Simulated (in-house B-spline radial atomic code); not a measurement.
Radial electron density of Bk⁺, [Rn] 5f9 7s1. Computed with an all-electron radial atomic-structure program (B-spline basis): scalar-relativistic (X2C) Hartree-Fock, spin-polarised, averaged over the determinants with the given up and down occupations, Fermi nucleus of rms radius 5.81532 fm.

One-electron X2C: radii and densities carry no picture-change correction, so inner-shell <1/r> comes out high (for 1s by about 2 % at Z = 33, 5 % at 54, 10 % at 75, 30 % at 118) and <r> low.

Columns: r (bohr), 4πr²n(r) (electrons per bohr), bar.

```
0.000206    8.814 ##
0.000261    11.73 ###
 0.00033     15.4 ###
0.000418     20.1 #####
 0.00053    26.06 ######
 0.00067    33.41 ########
0.000849    42.58 ##########
 0.00107    53.43 ############
 0.00136     66.8 ###############
 0.00172    81.88 ###################
 0.00218     98.7 ######################
 0.00276    116.1 ##########################
 0.00349    132.6 ##############################
 0.00442    146.1 #################################
  0.0056      154 ###################################
 0.00709    154.2 ###################################
 0.00897    146.5 #################################
  0.0114      134 ##############################
  0.0144    124.5 ############################
  0.0182    127.1 #############################
   0.023    146.6 #################################
  0.0292      176 ########################################
  0.0369    193.8 ############################################
  0.0468    183.9 ##########################################
  0.0592    158.5 ####################################
  0.0749    154.2 ###################################
  0.0949    179.1 #########################################
    0.12    184.6 ##########################################
   0.152    144.8 #################################
   0.192    117.8 ###########################
   0.244    134.9 ###############################
   0.308    129.1 #############################
   0.391    79.95 ##################
   0.494    49.79 ###########
   0.626    46.17 ##########
   0.792     37.4 ########
       1    24.43 ######
    1.27    15.98 ####
    1.61    9.946 ##
    2.04    4.834 #
    2.58    1.834 
    3.26   0.7032 
    4.13   0.3343 
    5.23   0.1405 
    6.62  0.03621 
    8.38 0.004674 
    10.6 0.0002548 
    13.4 4.738e-06
```

On this grid the curve has 4 maxima, near 0.00709, 0.0369, 0.12, 0.244 bohr.

The 5f down radial function P(r) = rR(r), positive near the nucleus:

```tsv
r (bohr)	P
0.0182	0.001498
0.0292	0.007245
0.0468	0.03093
0.0749	0.1086
0.12	0.2857
0.192	0.4762
0.308	0.3154
0.494	-0.3773
0.792	-0.9351
1.27	-0.8108
2.04	-0.4194
3.26	-0.1473
5.23	-0.02935
8.38	-0.00219
```

A run of the calculation behind this took 0.79 s (wall time) on one thread (processor not recorded).
